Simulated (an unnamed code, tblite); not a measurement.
Cost and result up the ladder for `C[Si](C)(C)[Si](C)(C)[Si](C)(C)[Si](C)(C)[Si](C)(C)[Si](C)(C)C` (62 atoms). Total charge 0; singlet. Geometry: PBE-D4/def2-SVP.

```xyz
62

C    -2.620   -5.037   -0.100
Si   -1.353   -3.962   -1.029
C     0.359   -4.221   -0.244
C    -1.299   -4.517   -2.847
Si   -2.047   -1.712   -0.885
C    -3.657   -1.536   -1.902
C    -2.437   -1.299    0.938
Si   -0.448   -0.225   -1.784
C    -1.357    1.279   -2.537
C     0.492   -1.093   -3.208
Si    1.161    0.556   -0.240
C     2.040   -0.893    0.641
C     2.465    1.481   -1.293
Si    0.320    2.004    1.432
C    -0.139    1.005    2.995
C    -1.211    2.988    0.856
Si    2.018    3.515    2.071
C     3.597    2.553    2.520
C     1.433    4.478    3.605
C     2.401    4.762    0.688
H    -2.677   -4.755    0.971
H    -2.346   -6.112   -0.154
H    -3.635   -4.924   -0.534
H     0.655   -5.290   -0.297
H     1.138   -3.626   -0.764
H     0.365   -3.920    0.824
H    -2.287   -4.384   -3.334
H    -1.027   -5.592   -2.921
H    -0.554   -3.936   -3.426
H    -4.444   -2.224   -1.524
H    -3.483   -1.773   -2.971
H    -4.053   -0.501   -1.845
H    -3.253   -1.947    1.319
H    -2.756   -0.242    1.057
H    -1.546   -1.459    1.578
H    -0.635    2.009   -2.961
H    -2.032    0.953   -3.356
H    -1.969    1.807   -1.779
H     1.196   -0.390   -3.700
H     1.077   -1.960   -2.838
H    -0.213   -1.464   -3.981
H     1.325   -1.493    1.240
H     2.526   -1.573   -0.089
H     2.825   -0.512    1.327
H     2.020    2.357   -1.809
H     2.887    0.809   -2.069
H     3.305    1.845   -0.667
H     0.728    0.417    3.359
H    -0.451    1.690    3.811
H    -0.974    0.302    2.804
H    -0.996    3.567   -0.065
H    -1.535    3.703    1.641
H    -2.064    2.311    0.641
H     3.401    1.821    3.330
H     3.995    1.993    1.649
H     4.395    3.242    2.873
H     1.216    3.794    4.452
H     0.509    5.052    3.388
H     2.209    5.199    3.941
H     3.171    5.490    1.020
H     1.493    5.335    0.408
H     2.778    4.259   -0.225
```

The unnamed code on 2 threads of AMD EPYC 7R13 on a shared host and a share (18 GiB) of an NVIDIA H100 80GB HBM3; xTB runs through tblite. Times are rough, summed over both states, and most runs start from the orbitals of an earlier one. PBE0-D4/def2-TZVP serves as the yardstick here, not as an exact answer. The other state is a doublet.

The xTB rows come from tblite. Single mean-field runs in def2-TZVP are fitted with def2-universal-jkfit.

Raw xTB energies of ions are shifted by several eV.

```csv
level,functions,wall time,vertical IE (eV),difference from PBE0-D4/def2-TZVP (eV)
GFN2-xTB,152,-,10.20,2.79
GFN1-xTB,194,-,11.35,3.94
PBE0-D4/def2-TZVP,908,17 s,7.41,0.00
PBE-D4/def2-TZVP (with forces),908,19 s,7.03,-0.38
```
